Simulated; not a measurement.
Reactions of C2H8N2Si (`C[SiH2]C(=N)N`).

Isolated molecules relaxed with PBE0-D4/def2-TZVP; ΔE leaves out vibrations. CCSD(T)/CBS adds triple-zeta CCSD(T) − MP2 to the extrapolated MP2 energy (def2 sets, frozen cores). This one scheme is used for every species. For Ga outer-core shells are correlated without core-valence functions, which leaves a few kJ/mol of doubt a bond. Scalar relativity is left out up to krypton. Each species was taken in one conformer, which may not be the lowest.

(1) Order these by ΔE at CCSD(T)/CBS, lowest first. (An estimate is asked.)
A. `C[SiH2]C(=N)N` + `C[CH2][GaH][NH2]` → `N=C(N)[SiH2]N` + `C[CH2][GaH][CH3]`
B. `C[SiH2]C(=N)N` → `CC(=N)N` + `[SiH2]`
C. `C[SiH2]C(=N)N` → `CN(C)[Si]N`
D. `C[SiH2]C(=N)N` → `C=N[SiH2]NC`
E. `C[SiH2]C(=N)N` → `C1NC[SiH2]N1`
F. `C[SiH2]C(=N)N` + HCl → `N=C(N)[SiH2]Cl` + CH₄
G. `C[SiH2]C(=N)N` → `NC/N=C/[SiH3]`

Largest T1 diagnostic: 0.014, for `[SiH2]`.

Results:

(1) F (-1.09 eV), C (-0.63 eV), D (-0.27 eV), E (-0.05 eV), A (+0.13 eV), G (+1.25 eV), B (+2.56 eV).

Wall times of runs on species here (2 to 13 atoms): PBE0-D4/def2-TZVP relaxation (13 runs), 0.65 to 52 s each; PBE0-D4/def2-TZVP vibrational analysis (8 runs), 0.9 s to 3.6 min each. They ran on 2 to 4 threads of Arm Neoverse V1 or Arm Neoverse V2 (where recorded). Some hosts were shared with other jobs. The program was a development build.
